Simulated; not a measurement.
A made-up structure of CH3B2Si, doublet:

```xyz
7
angstrom
B 0.1679 0.0682 0.7322
C -0.4362 1.0736 -0.1866
B 0.7252 -0.7078 1.7867
Si 0.6183 -1.6182 0.1325
H 0.1876 1.7198 -0.7495
H -1.4883 1.1162 -0.3081
H 0.2807 -1.7404 -1.3189
```

It is relaxed with PBE-D4/def2-SVP and then PBE0-D4/def2-TZVP. Atoms count as bonded within 1.22 times the sum of their covalent radii (H–H: 0.88 Å). The end point is not checked to be a true minimum.

(1) Does its bonding change? (Judge from chemistry; the calculation decides.)

Answers

(1) Computed: Yes. Formed: C2–Si4; broken: none.

Where it ends: The first stage lowers the energy by 1.13 eV in 16 steps. It ends as CH₃B₂Si ([B]1[B]2[CH2][SiH]12):
B1  (0.156, 0.424, 1.174)
C2  (-0.349, 0.831, -0.188)
B3  (0.775, -0.890, 1.726)
Si4  (0.354, -1.044, -0.085)
H5  (0.236, 1.503, -0.814)
H6  (-1.418, 0.906, -0.379)
H7  (0.302, -1.820, -1.346)
(Å)

Labels in which every atom is bracketed show which atoms are joined, not bond orders.

For scale, one of the runs: PBE0-D4/def2-TZVP relaxation, 148 basis functions, launched by `dft run in.yaml --threads 2 --pin off --events-out ev --progress --plain --max-ram 4352MiB`. Hardware: 2 CPU threads of an Arm Neoverse V2, shared host. Wall time about 31 s.
